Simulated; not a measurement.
Values are calculated unless marked as measured or tabulated.
All-electron atom: Mo+ in [Kr] 4d5. Code: a radial shooting solver on a logarithmic mesh with Libxc functionals. Model: Dirac Kohn-Sham, PBE, spin-unpolarised, spherical densities, finite nucleus; open shells fill j = l - 1/2 first; Fermi nuclear charge, rms radius 4.4091 fm.

Unscreened Slater integrals over Kohn-Sham orbitals (hartree). Large and small components are both included. Empty in this configuration: 5s1/2.

F0(4d5/2,4d5/2): 0.48015
F2(4d5/2,4d5/2): 0.23298
F4(4d5/2,4d5/2): 0.14958
F0(4d5/2,4d3/2): 0.48299
F2(4d5/2,4d3/2): 0.23443
G2(4d5/2,4d3/2): 0.23437
G4(4d5/2,4d3/2): 0.15051
F0(4d5/2,4p3/2): 0.56832
F2(4d5/2,4p3/2): 0.26470
G1(4d5/2,4p3/2): 0.32323
G3(4d5/2,4p3/2): 0.19511
F0(4d5/2,4p1/2): 0.57269
G3(4d5/2,4p1/2): 0.19208
F0(4d5/2,5s1/2): 0.32695
G2(4d5/2,5s1/2): 0.077791
F0(4d3/2,4d3/2): 0.48588
F2(4d3/2,4d3/2): 0.23595
F0(4d3/2,4p3/2): 0.57289
F2(4d3/2,4p3/2): 0.26823
G1(4d3/2,4p3/2): 0.32880
G3(4d3/2,4p3/2): 0.19852
F0(4d3/2,4p1/2): 0.57738
G1(4d3/2,4p1/2): 0.32411
F0(4d3/2,5s1/2): 0.32774
G2(4d3/2,5s1/2): 0.076139
F0(4p3/2,4p3/2): 0.72107
F2(4p3/2,4p3/2): 0.37793
F0(4p3/2,4p1/2): 0.73007
G2(4p3/2,4p1/2): 0.38197
F0(4p3/2,5s1/2): 0.34758
G1(4p3/2,5s1/2): 0.023335
F0(4p1/2,4p1/2): 0.73950
F0(4p1/2,5s1/2): 0.34844
G1(4p1/2,5s1/2): 0.022122
F0(5s1/2,5s1/2): 0.27556

Cost: the run behind this took 0.18 s on one thread (processor not recorded).
